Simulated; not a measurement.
## A basis-limit estimate, worked out

An elementary step of CH6BFO2, closed shell (CH₅BO₂ ([CH3][B]([OH])[OH]) + HF → BH₂O₂F ([OH][B]([OH])[F]) + CH₄; bonds formed: B1–F6, C2–H5; bonds broken: B1–C2, H5–F6). “Start” is the structure reached by relaxing down from the saddle towards the reactants; PBE0-D4/def2-TZVP structures. The saddle:

B1  (-0.347, 0.076, -0.462)
C2  (0.496, -0.033, 1.096)
O3  (-0.773, -1.120, -0.990)
O4  (-1.186, 1.156, -0.440)
H5  (1.066, 0.334, -0.086)
F6  (1.121, 0.490, -1.250)
H7  (-0.480, -0.184, 1.559)
H8  (1.097, -0.921, 1.292)
H9  (0.923, 0.842, 1.593)
H10  (-0.068, -1.740, -1.181)
H11  (-1.849, 1.099, -1.132)
(Å)

Computed with an electronic-structure code (basis: def2-TZVPP and def2-QZVPP); correlated methods freeze the cores.

Energies in eV:

| quantity | saddle | start |
| --- | --- | --- |
| Hartree–Fock, triple zeta (X = 3) | -8582.28050 | -8584.84479 |
| Hartree–Fock, quadruple zeta (X = 4) | -8582.67700 | -8585.25303 |
| MP2 correlation, X = 3 | -28.76814 | -28.05901 |
| MP2 correlation, X = 4 | -31.02601 | -30.33648 |
| CCSD(T) correlation, X = 3 | -30.32836 | -29.68337 |

(1) Work out the barrier at the basis limit: extrapolate Hartree–Fock as E(X) = E∞ + A exp(−7.88 √X) and the MP2 correlation as E(X) = E∞ + B X^−2.97 (the exponents that Neese and Valeev fitted for def2-TZVPP and QZVPP), then add CCSD(T) − MP2 in triple zeta.

The T1 diagnostic stays at or below 0.013.

Results:

(1) Each step is linear, so take the differences first (saddle − start): Hartree–Fock 2.56429 (X = 3) and 2.57603 (X = 4); MP2 correlation -0.70913 and -0.68953; CCSD(T) correlation -0.64499.
Two points give E∞ = E(4) + w [E(4) − E(3)], with w = 1/(exp(7.88 (2 − √3)) − 1) = 0.1377 for Hartree–Fock and w = 1/((4/3)^2.97 − 1) = 0.7407 for the correlation.
Hartree–Fock: 2.57603 + 0.1377 × 0.01174 = 2.5776 eV.
MP2 correlation: -0.68953 + 0.7407 × 0.01960 = -0.6750 eV.
CCSD(T) − MP2: -0.64499 − (-0.70913) = 0.0641 eV.
Sum: 2.5776 + (-0.6750) + 0.0641 = 1.9667 eV, or 45.35 kcal/mol. Plain CCSD(T) in triple zeta gives 1.9193 eV, so the larger basis shifts the result by 0.0474 eV.

Labels in which every atom is bracketed show which atoms are joined, not bond orders.

For scale, one of the runs: CCSD(T)/def2-TZVPP, 239 basis functions, launched by `dft run in.yaml --threads 4 --pin off --events-out ev --progress --plain --max-ram 9574MiB`. Hardware: 4 CPU threads of an Intel Xeon Platinum 8259CL, shared host. Wall time 92 s; peak host memory 5 GiB.
